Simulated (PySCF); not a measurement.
C$_{5}$H$_{11}$O$_{3}$ (SMILES COCCOCC[O]), doublet, at a GFN2-xTB geometry.

The PySCF input:
```python
from pyscf import gto, scf, dft

mol = gto.Mole()
mol.atom = '''
    C    -3.40177845    0.90672999   -0.37893972
    O    -2.12115153    0.59172966    0.10534485
    C    -1.78222557   -0.76143086   -0.06980004
    C    -0.33836241   -0.96057827    0.37538620
    O     0.52102439   -0.61830595   -0.68747809
    C     1.86416185   -0.60137980   -0.38302005
    C     2.31515922    0.76383615    0.33657603
    O     3.55481704    0.69515998    0.71951132
    H    -4.17595493    0.32714022    0.13946038
    H    -3.47866538    0.71360167   -1.45561399
    H    -3.55256777    1.96670747   -0.18796497
    H    -2.44909425   -1.40112506    0.52971107
    H    -1.87391914   -1.05043051   -1.12668542
    H    -0.16562595   -2.00378920    0.67605209
    H    -0.15060637   -0.30825395    1.24119231
    H     2.41397724   -0.63595951   -1.32511826
    H     2.17052871   -1.42648804    0.27032640
    H     2.06991292    1.60052107   -0.34616327
    H     1.61276782    0.78634306    1.20456465
'''
mol.basis = '6-311++g**'
mol.spin = 1
mol.verbose = 4
mol.build()

mf = dft.UKS(mol)
mf.xc = 'pbe'
mf = mf.density_fit(auxbasis='def2-universal-jkfit')
mf.kernel()
```

What nuclear repulsion energy does DF-PBE/6-311++G** in PySCF give?

389.4063 Eh

Estimate the dipole moment that DF-PBE/6-311++G** returns for this input.

4.59 D

Give the number of basis functions at the level DF-PBE/6-311++G**.

253

Give the <S^2> at the level DF-PBE/6-311++G**.

0.752

Estimate the HOMO energy that DF-PBE/6-311++G** returns for this input.

-5.32 eV

What is the computed Mulliken (on the basis functions themselves) charges in atom order (DF-PBE/6-311++G**)?

C1 -0.37, O2 -0.05, C3 -0.35, C4 -0.44, O5 0.06, C6 -0.38, C7 -0.28, O8 -0.16, H9 0.15, H10 0.16, H11 0.17, H12 0.17, H13 0.20, H14 0.18, H15 0.21, H16 0.22, H17 0.19, H18 0.17, H19 0.16

The diffuse functions of 6-311++G** distort these Mulliken charges: an ether oxygen comes out positive and its carbon neighbours strongly negative, against the true polarity of C–O bonds. They don't show where the charge really sits.

All values belong to the state on which the SCF converged, which isn't shown to be the lowest.
